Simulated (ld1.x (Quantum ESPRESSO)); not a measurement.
Pseudopotential generation for radium (Ra): RRKJ, PBEsol, non-relativistic.

Ra, norm-conserving RRKJ (Kleinman–Bylander form), made with ld1.x (Quantum ESPRESSO) 7.5 (PBEsol, non-relativistic). Core [Xe] 4f14 5d10, reference 6s2 6p6 6d0 7s2 7p0. Waves: 6s (bound): rc 2.15 bohr; 6d (bound, empty): rc 4.20 bohr; 6p (bound): rc 2.65 bohr. Local part: the p channel. Core correction: Bessel-smoothed model core, default radius (core density twice the valence density).

Occupied shells without a wave of their own: 7s. They enter only through the test configuration that unscreens the potential, and ld1.x also counts them in the model core charge.

All-electron outer shells of the reference configuration (PBEsol, non-relativistic, ld1.x):

```json
{"shell": "5d", "level (eV)": "-76.68", "outermost node (bohr)": "0.46", "outermost maximum (bohr)": "0.88"}
{"shell": "6s", "level (eV)": "-28.51", "outermost node (bohr)": "0.96", "outermost maximum (bohr)": "1.71"}
{"shell": "6p", "level (eV)": "-17.20", "outermost node (bohr)": "1.02", "outermost maximum (bohr)": "1.89"}
{"shell": "7s", "level (eV)": "-3.01", "outermost node (bohr)": "2.24", "outermost maximum (bohr)": "4.58"}
{"shell": "6d", "level (eV)": "-2.63", "outermost node (bohr)": "1.20", "outermost maximum (bohr)": "2.68"}
{"shell": "7p", "level (eV)": "-1.32", "outermost node (bohr)": "2.61", "outermost maximum (bohr)": "5.67"}
```

Question: Does the generator finish with these settings?

Answer: No. ld1.x (Quantum ESPRESSO) 7.5 stopped with "compute_chi: n is too large": the Bessel-function wave could not be built (negative determinant in compute_phi), and the routine for χ then failed on it.

The run behind this lasted 0.68 s of wall time on one thread (processor not recorded).
